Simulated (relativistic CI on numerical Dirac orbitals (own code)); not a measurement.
# Np5+: N4,5 absorption edge

Computed with this model: Dirac-Coulomb-Breit CI, orbitals from a KLI potential per configuration, model QED (radiative potential, 1s self-energy scaled to tabulated hydrogen-like ionisation energies), multiplet model of core-to-valence dipole absorption, unscaled Slater integrals; configurations [Rn] 5f2 → [Kr] 4d9 4f14 5s2 5p6 5d10 5f3 6s2 6p6; 300 K; Lorentzian 4.5 eV and Gaussian 0.5 eV FWHM. Energies are those of the free ion, without screening or charge transfer. The branching ratio is the share of the lower-energy edge in the whole absorption, uncertain by about 0.02 where the edges overlap. S is read from ⟨S²⟩ = S(S + 1).

free ion: ground-state S = 0.94, centroid 789.37 eV, branching ratio 0.726. Peaks (eV, height): 777.5 (100), 820.5 (36).

The statistical ratio of this edge is 3/5 = 0.600. Values above it arise where the holes sit mainly in the j = l + 1/2 valence subshell or the ground state has high spin; values below it where core-valence Coulomb terms move weight to the upper edge, as in nearly empty shells. At deep edges of heavy elements the radial integrals of the two core levels differ, which raises the baseline.

Strongest unbroadened transitions for free ion:

| Energy (eV) | Relative strength |
| --- | --- |
| 775.37 | 24.9 |
| 776.10 | 21.0 |
| 776.32 | 53.7 |
| 777.12 | 56.7 |
| 777.20 | 39.2 |
| 777.26 | 100.0 |
| 777.47 | 14.9 |
| 777.81 | 26.5 |
| 777.88 | 73.5 |
| 777.97 | 29.0 |
| 778.04 | 16.8 |
| 778.05 | 35.8 |
| 778.15 | 16.5 |
| 778.78 | 30.0 |
| 819.88 | 23.3 |
| 819.92 | 29.5 |
| 820.17 | 88.0 |
| 821.38 | 28.0 |
